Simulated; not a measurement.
Values are calculated unless marked as measured or tabulated.
Species: the lutetium ion Lu4+. Configuration: [Xe] 4f13 (the NIST ground configuration). Code: a radial shooting solver on a logarithmic mesh with Libxc functionals. Model: Dirac Kohn-Sham, LDA (Slater exchange, Perdew-Wang correlation), spin-unpolarised, spherical densities, finite nucleus; open shells are shared between the two j in proportion to 2j + 1; Fermi nuclear charge, rms radius 5.37 fm.

Normalised radial functions P(r) = r R(r) (large component), r in bohr:

r	4d3/2	5p3/2	5d3/2
0.001455	0.0001	0.0018	0.0000
0.002241	0.0002	0.0041	0.0001
0.003425	0.0006	0.0089	0.0002
0.005276	0.0018	0.0191	0.0005
0.008126	0.0053	0.0396	0.0015
0.01252	0.0156	0.0776	0.0045
0.01928	0.0448	0.1384	0.0129
0.0297	0.1205	0.2111	0.0347
0.04575	0.2905	0.2401	0.0835
0.0699	0.5767	0.1237	0.1650
0.1077	0.8566	-0.1712	0.2414
0.1659	0.6776	-0.3407	0.1782
0.2555	-0.3148	0.0440	-0.1183
0.3935	-1.3810	0.5117	-0.3707
0.6061	-1.3220	0.0475	-0.1236
0.9337	-0.5491	-0.8304	0.4753
1.427	-0.0973	-0.9220	0.8223
2.198	-0.0051	-0.3916	0.6391
3.385	0.0000	-0.0562	0.2227
5.214	0.0000	-0.0017	0.0254

4d3/2: eigenvalue -246.42 eV, 1 radial node at r = 0.229 bohr, <r> = 0.539 bohr, 90 % of the charge inside 0.811 bohr. 5p3/2: eigenvalue -72.700 eV, 3 radial nodes at r = 0.0855, 0.248, 0.620 bohr, <r> = 1.35 bohr, 90 % of the charge inside 1.96 bohr. 5d3/2 (empty): eigenvalue -39.347 eV, 2 radial nodes at r = 0.221, 0.668 bohr, <r> = 1.79 bohr, 90 % of the charge inside 2.67 bohr.

Time and hardware: the calculation behind this needed 0.16 s on one thread (processor not recorded).
